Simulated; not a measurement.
The numbers below are computed, except where a source is named.
Species: Pa4+. Configuration: [Rn] 5f1 (the NIST ground configuration).

Level of theory: Dirac Kohn-Sham, LDA (Slater exchange, Perdew-Wang correlation), spin-unpolarised, spherical densities, finite nucleus; open shells are shared between the two j in proportion to 2j + 1; Fermi nuclear charge, rms radius 5.6995 fm (a radial shooting solver on a logarithmic mesh with Libxc functionals).

Energy parts (hartree):
| part | energy |
|---|---|
| total | -27270.1701 |
| kinetic | 33150.1796 |
| electron-nucleus | -70045.8609 |
| Hartree | 10079.3210 |
| exchange-correlation | -453.8099 |

Orbitals (lengths in bohr, moments of r in powers of bohr; r(max) is where P^2 peaks):
orbital,occ.,eigenvalue (hartree),<1/r>,<r^4>,r(max)
1s1/2,2,-4137.376,120.0,2.085e-07,0.008297
2s1/2,2,-770.7647,30.28,0.00002844,0.04942
2p1/2,2,-743.9492,30.27,0.00001627,0.03533
2p3/2,4,-610.8745,22.50,0.00003019,0.04414
3s1/2,2,-194.8572,11.03,0.001013,0.1394
3p1/2,2,-182.4712,10.95,0.0008585,0.1290
3p3/2,4,-151.9073,8.898,0.001347,0.1466
3d3/2,4,-131.8539,8.804,0.0008552,0.1127
3d5/2,6,-125.6098,8.385,0.0009736,0.1174
4s1/2,2,-50.27917,4.730,0.02072,0.3104
4p1/2,2,-44.68699,4.625,0.02112,0.3062
4p3/2,4,-36.75364,3.914,0.03193,0.3406
4d3/2,4,-27.72432,3.735,0.03377,0.3284
4d5/2,6,-26.25991,3.587,0.03790,0.3384
4f5/2,6,-14.39318,3.316,0.04146,0.2883
4f7/2,8,-14.01553,3.260,0.04386,0.2927
5s1/2,2,-12.16570,2.094,0.3805,0.6471
5p1/2,2,-10.00345,1.983,0.4595,0.6663
5p3/2,4,-8.14023,1.721,0.7010,0.7385
5d3/2,4,-4.95509,1.499,1.208,0.8016
5d5/2,6,-4.67878,1.444,1.369,0.8256
5f5/2,0.428571,-1.41454,0.9502,9.326,1.077
5f7/2,0.571429,-1.38309,0.9311,10.05,1.096
6s1/2,2,-2.98653,0.9005,8.377,1.372
6p1/2,2,-2.34013,0.8084,12.65,1.490
6p3/2,4,-2.00042,0.7090,19.57,1.667

The highest occupied level is 5f7/2 at -37.636 eV. The density falls to 0.001 e/bohr^3 at r = 3.47 bohr. For comparison, the ionisation energy in NIST's Atomic Spectra Database is 44.3 eV (theoretical). In exact Kohn-Sham theory the highest level is minus the ionisation energy, but local and semilocal functionals leave it too shallow, through self-interaction and a potential that decays too fast; potentials with the right tail come closer. Summed over all electrons, <r^2> = 47.44 bohr^2, which gives a Langevin (diamagnetic) susceptibility term of -37.6 x 10^-6 cm^3/mol.

Beside tabulated values, note that spin-unpolarised runs miss the spin-polarisation part of the exchange energy of open shells.

Timing: the calculation behind this took 0.2 s (wall time) on one thread (processor not recorded).
